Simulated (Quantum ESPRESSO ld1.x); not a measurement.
Values are calculated unless marked as measured or tabulated.
A nucleus of charge 90.4 with 89 electrons, 89 electrons, occupied as [Rn] 5f2 6d1. Level of theory: Dirac Kohn-Sham, PBE, spin-unpolarised, spherical densities, point nucleus; open shells are shared between the two j in proportion to 2j + 1 (ld1.x of Quantum ESPRESSO 7.5).

Unscreened Slater integrals over Kohn-Sham orbitals (eV). Large and small components are both included.

| integral | value |
|---|---|
| F0(5f7/2,5f7/2) | 14.177 |
| F2(5f7/2,5f7/2) | 6.6738 |
| F4(5f7/2,5f7/2) | 4.2334 |
| F6(5f7/2,5f7/2) | 3.0643 |
| F0(5f7/2,5f5/2) | 14.442 |
| F2(5f7/2,5f5/2) | 6.8162 |
| F4(5f7/2,5f5/2) | 4.3288 |
| G2(5f7/2,5f5/2) | 6.8100 |
| G4(5f7/2,5f5/2) | 4.3259 |
| G6(5f7/2,5f5/2) | 3.1331 |
| F0(5f7/2,6d5/2) | 9.3494 |
| F2(5f7/2,6d5/2) | 3.4475 |
| F4(5f7/2,6d5/2) | 1.9569 |
| G1(5f7/2,6d5/2) | 2.8004 |
| G3(5f7/2,6d5/2) | 1.8937 |
| G5(5f7/2,6d5/2) | 1.3718 |
| F0(5f7/2,6d3/2) | 9.6757 |
| F2(5f7/2,6d3/2) | 3.6815 |
| G3(5f7/2,6d3/2) | 2.0812 |
| G5(5f7/2,6d3/2) | 1.5041 |
| F0(5f7/2,6p3/2) | 12.946 |
| F2(5f7/2,6p3/2) | 6.0645 |
| G2(5f7/2,6p3/2) | 4.6872 |
| G4(5f7/2,6p3/2) | 3.3192 |
| F0(5f5/2,5f5/2) | 14.720 |
| F2(5f5/2,5f5/2) | 6.9715 |
| F4(5f5/2,5f5/2) | 4.4340 |
| F0(5f5/2,6d5/2) | 9.4241 |
| F2(5f5/2,6d5/2) | 3.3881 |
| F4(5f5/2,6d5/2) | 1.9014 |
| G1(5f5/2,6d5/2) | 2.6279 |
| G3(5f5/2,6d5/2) | 1.7997 |
| G5(5f5/2,6d5/2) | 1.3095 |
| F0(5f5/2,6d3/2) | 9.7584 |
| F2(5f5/2,6d3/2) | 3.6264 |
| G1(5f5/2,6d3/2) | 2.9284 |
| G3(5f5/2,6d3/2) | 1.9874 |
| F0(5f5/2,6p3/2) | 13.133 |
| F2(5f5/2,6p3/2) | 6.1002 |
| G2(5f5/2,6p3/2) | 4.6263 |
| G4(5f5/2,6p3/2) | 3.2919 |
| F0(6d5/2,6d5/2) | 7.7964 |
| F2(6d5/2,6d5/2) | 4.0929 |
| F4(6d5/2,6d5/2) | 2.7036 |
| F0(6d5/2,6d3/2) | 7.9609 |
| F2(6d5/2,6d3/2) | 4.1737 |
| G2(6d5/2,6d3/2) | 4.1662 |
| G4(6d5/2,6d3/2) | 2.7533 |
| F0(6d5/2,6p3/2) | 9.2440 |
| F2(6d5/2,6p3/2) | 4.2360 |
| G1(6d5/2,6p3/2) | 4.5160 |
| G3(6d5/2,6p3/2) | 2.8176 |
| F0(6d3/2,6d3/2) | 8.1385 |
| F2(6d3/2,6d3/2) | 4.2736 |
| F0(6d3/2,6p3/2) | 9.5486 |
| F2(6d3/2,6p3/2) | 4.5085 |
| G1(6d3/2,6p3/2) | 5.0148 |
| G3(6d3/2,6p3/2) | 3.1202 |
| F0(6p3/2,6p3/2) | 12.367 |
| F2(6p3/2,6p3/2) | 6.7552 |

The calculation behind this took 2.2 s on one thread (processor not recorded).
